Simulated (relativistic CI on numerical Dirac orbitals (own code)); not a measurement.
Computed by Dirac-Coulomb-Breit CI, KLI orbitals optimised for each configuration, model QED (radiative potential, 1s self-energy scaled to tabulated hydrogen-like ionisation energies), unscaled Slater integrals (own radial code, finite nucleus).

The strongest absorption lines from the ground level of an ion, among the configurations computed and to levels below about 480 eV (vacuum wavelength in nm, gf): 2.9107 (0.75), 3.0032 (6.7), 3.1364 (1.6), 4.0688 (3e-06), 4.2588 (2e-06), 4.4726 (7.8e-06), 4.4963 (1.9e-05), 4.5759 (6.4e-06).

Which ion is it?
A. Cf40+
B. Cf38+
C. Rf46+
D. Md43+

A. Cf40+ has 58 electrons and the ground level 4s2.4p6.4d10.4f12 3H_6; the strongest line goes to 4s2.4p6.4d9.4f13 3G°_5. The pattern of lines fixes the number of electrons, and along that sequence the line energies rise steadily with the charge (about as its square where n changes within one kind of shell, about linearly where n is kept but much faster in heavy ions where fine structure, which grows about as Z⁴, sets the gap, and irregularly where shells cross), which fixes Z. Configurations outside the model, such as inner-shell arrays, can give stronger lines. At this charge energies of transitions that change n are usually good to better than 1 %, and those within a shell (Δn = 0) to a few per cent. Terms inside the open d or f shell come out 10 to 20 % too wide with unscaled integrals.

LS names give the leading component of a level, which can be under half, so a name can repeat, a term be missing and a line seem to break the LS rules.

Timing: the calculation behind this needed 1.7 s of wall time on one thread (processor not recorded).
